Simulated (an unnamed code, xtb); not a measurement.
Relative energy of two isomers of C3H3BFNS

Structure X is `Bc1cnc(F)s1`, a singlet and structure Y is `Bc1scnc1F`, a singlet. Both are isolated molecules in the gas phase, relaxed with B3LYP/def2-SVP; the shapes shown needn't be the lowest conformers.

X (Å):

```xyz
10

C    -2.1333    0.0659   -1.9052
C    -1.9647    0.5785   -3.1868
C    -0.2896    1.6125   -2.2870
B    -3.1940   -0.9056   -1.4120
F     0.7585    2.3984   -2.1906
N    -0.9355    1.4408   -3.3965
S    -0.8614    0.7537   -0.8948
H    -4.0118   -1.3059   -2.2030
H    -3.2296   -1.2744   -0.2654
H    -2.6215    0.3161   -4.0198
```

Y (Å):

```yaml
atoms:
  - { symbol: C, position_ang: [-2.2213, 0.4411, -1.8695] }
  - { symbol: C, position_ang: [-1.3309, -0.0104, -4.1152] }
  - { symbol: C, position_ang: [-0.8429, 0.2929, -2.0262] }
  - { symbol: B, position_ang: [-3.0291, 0.7212, -0.6132] }
  - { symbol: F, position_ang: [0.0063, 0.3841, -1.0229] }
  - { symbol: N, position_ang: [-0.3469, 0.0459, -3.2501] }
  - { symbol: S, position_ang: [-2.9084, 0.2365, -3.4696] }
  - { symbol: H, position_ang: [-4.2291, 0.8189, -0.6654] }
  - { symbol: H, position_ang: [-2.4577, 0.8452, 0.4392] }
  - { symbol: H, position_ang: [-1.1767, -0.2008, -5.1804] }
```

Energies in hartree; the thermal terms are from GFN2-xTB frequencies at re-optimised GFN2-xTB minima (ideal gas, soft modes damped towards free rotors, one conformer each, 298.15 K, 1 atm) and include the zero-point energy:

|  | X | Y |
| --- | --- | --- |
| E, CCSD(T)/def2-SVP | −692.074920 | −692.078262 |
| E, MP2/def2-SVP | −692.000267 | −692.004013 |
| E, MP2/def2-TZVPP | −692.727170 | −692.730433 |
| zero-point energy | 0.056623 | 0.056560 |
| H(298 K) − E | 0.064129 | 0.064047 |
| G(298 K) − E | 0.025975 | 0.025918 |

Problem. Correct the CCSD(T) difference for the basis set by the MP2 change, then work out ΔE, ΔE₀, ΔH and ΔG for X → Y in kcal/mol (1 Eh = 627.51 kcal/mol) and the equilibrium ratio [Y]/[X].

Solution. 1. Differences Y − X: CCSD(T) −0.003342, MP2 in the small set −0.003746, MP2 in the large set −0.003263 Eh.
2. ΔE = −0.003342 + (−0.003263 − (−0.003746)) = −0.002859 Eh = −1.79 kcal/mol.
3. ΔE₀ = ΔE + ΔZPE = −0.002859 + (−0.000063) Eh = −1.83 kcal/mol.
4. ΔH = ΔE + (−0.000082) Eh = −1.85 kcal/mol.
5. ΔG = ΔE + (−0.000057) Eh = −1.83 kcal/mol, so ΔS = (ΔH − ΔG)/T = −0.2 J/(mol K).
6. kT = 0.9442 mEh, so K = [Y]/[X] = exp(−ΔG/kT) = exp(+3.09) ≈ 22.

Structure Y is favoured at this temperature. An error of 1 kcal/mol in ΔG would change K by a factor of 5.4. Mirror images and further conformers aren't counted.

As drawn, both hold the same kinds of bond in the same numbers.

Other levels gave ΔE = −1.3 (GFN2-xTB); +0.3 (HF/STO-3G, GFN2-xTB geometries); −2.1 (r2SCAN-D4/def2-SVP, GFN2-xTB geometries); −2.0 (B3LYP/def2-SVP); −1.8 (HF/def2-SVP); −2.4 (MP2/def2-SVP); −2.1 (CCSD(T)/def2-SVP) kcal/mol. The correlated steps freeze 11 core orbitals. Programs: unnamed code, xtb 6.7.1.

Wall-clock times with 10 atoms in the input: unnamed code (10 runs), 0.2 to 16 s each. They ran on 2 threads of Intel Xeon 6975P-C (Granite Rapids). The hosts were shared, and the unnamed code was a development build.
